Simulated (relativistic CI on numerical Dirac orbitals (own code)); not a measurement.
## One change at a time: At XXIX

Base calculation: Dirac-Coulomb-Breit CI, KLI orbitals optimised for each configuration, model QED (radiative potential, 1s self-energy scaled to tabulated hydrogen-like ionisation energies), unscaled Slater integrals.

CI space (outside the closed core [Ar] 3d10): 4s2 4p6 4d10 4f11, 4s2 4p6 4d10 4f10 5s, 4s2 4p6 4d10 4f9 5s2, 4s2 4p6 4d9 4f12, 4s2 4p6 4d10 4f10 5p, 4s2 4p6 4d8 4f13, 4s2 4p6 4d10 4f10 5d, 4s2 4p5 4d10 4f12, 4s2 4p6 4d10 4f10 6s, 4s2 4p4 4d10 4f13, 4p6 4d10 4f13, 4s 4p6 4d9 4f13, 4s 4p6 4d10 4f11 5s, 4s 4p6 4d10 4f11 6s. Levels of other configurations are missing.

Variants: (1) P86 correlation estimate; (2) QED terms removed; (3) only the first configuration. Shifts of the energy above 4s2 4p6 4d10 4f11 4I°_15/2, in cm⁻¹, for the lowest level and the first level of each name with at least 55 % of one term (blank where a level changes its place among those of its configuration and J or its character, or is not in the variant):

```tsv
Level	Base	Δ(1)	Δ(2)	Δ(3)
4s2 4p6 4d10 4f11 4I°_15/2	0.0	0.0	0.0	0.0
4s2 4p6 4d10 4f11 2H°_11/2	38140.4	+1.2	-16.2	+2534.4
4s2 4p6 4d10 4f11 4I°_13/2	48934.5	0.0	-200.1	-48.3
4s2 4p6 4d10 4f11 4F°_7/2	84853.1	+1.5	-173.5	+2670.8
4s2 4p6 4d10 4f11 2K°_15/2	97255.4	+0.3	-181.2	+247.0
4s2 4p6 4d10 4f11 4G°_9/2	102464.8	+1.5	-208.7	+2654.5
4s2 4p6 4d10 4f11 2P°_1/2	115810.3	+2.6	-197.0	+6424.1
4s2 4p6 4d10 4f11 4D°_7/2	132974.1	+2.5	-197.3	+4295.6
4s2 4p6 4d10 4f11 2L°_17/2	138101.9	+0.3	-191.4	-717.6
4s2 4p6 4d10 4f11 2I°_13/2	166313.5	+0.9	-374.3	+1449.2
4s2 4p6 4d10 4f11 2L°_15/2	186085.5	+0.3	-392.5	-557.4
4s2 4p6 4d10 4f11 4D°_1/2	190293.2	+2.7	-399.8	+4759.6
4s2 4p6 4d10 4f11 2F°_7/2	192802.1	+3.0	-348.3	+5973.5
4s2 4p6 4d10 4f11 2F°_5/2	240142.9	+3.6	-371.5	+5713.7
```

At this charge energies of transitions that change n are usually good to better than 1 %, and those within a shell (Δn = 0) to a few per cent. Terms inside the open d or f shell come out 10 to 20 % too wide with unscaled integrals.

Ionisation energy from the two ground configurations alone: base 999.682 eV; P86 correlation estimate 1001.81 eV. The NIST ASD value (theoretical) is 990 eV.

LS names give the leading component of a level, which can be under half, so a name can repeat, a term be missing and a line seem to break the LS rules.

Time and hardware: 4 timed runs behind this took 0.06 to 1.4 s of wall time each, on one thread (processor not recorded).
